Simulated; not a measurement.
Reaction (silylene formation by 1,1-elimination): `CB[SiH](C)S` → `BC` + `C[Si]S`

Calculated with an electronic-structure code (gas phase, PBE0-D4/def2-TZVP geometries, no zero-point term in ΔE). CCSD(T)/CBS is the MP2 limit (def2-TZVPP, def2-QZVPP) plus CCSD(T) − MP2 in def2-TZVPP, frozen cores. This one scheme is used for every species. DFT in def2-TZVPP. Each species was taken in one conformer, which may not be the lowest. Close contacts that the SMILES don't draw, and that count in the energies: S···B 2.12 Å in `CB[SiH](C)S`.

CCSD(T)/CBS gives +148.0 kJ/mol.

Question: Another level gave +79.4 kJ/mol. Which?
A. RPA@PBE/def2-TZVPP
B. r2SCAN0/def2-TZVPP
C. HF/def2-TZVPP
D. PBE/def2-TZVPP

Answer: C. HF/def2-TZVPP 79.4, r2SCAN0 165.4, PBE 156.3, RPA@PBE/def2-TZVPP 133.6 kJ/mol.

Largest T1 diagnostic among the species: 0.014.

Leaving LDA and LC-ωPBE aside and taking each functional with its dispersion term where it has one, the values, not all of them listed here, spread over 40.3 kJ/mol, from BLYP-D4 to PBE0-D4. LDA lies +48.7 kJ/mol from PBE without D4. At CCSD(T), def2-SVP lies −3.9 kJ/mol from the extrapolated value and def2-TZVPP −2.2 kJ/mol.

CCSD(T)/CBS has its own doubt, a few kJ/mol and more with outer-core shells, so smaller differences from it don't rank the levels.

Wall-clock times of runs on species here (7 to 14 atoms): CCSD(T)/def2-SVP single point (3 runs), 0.81 to 9 s each; PBE0-D4/def2-TZVP vibrational analysis (3 runs), 38 s to 3.9 min each. They ran on 2 to 4 threads of Arm Neoverse V2 (where recorded). Some hosts were shared, and the program was a development build.
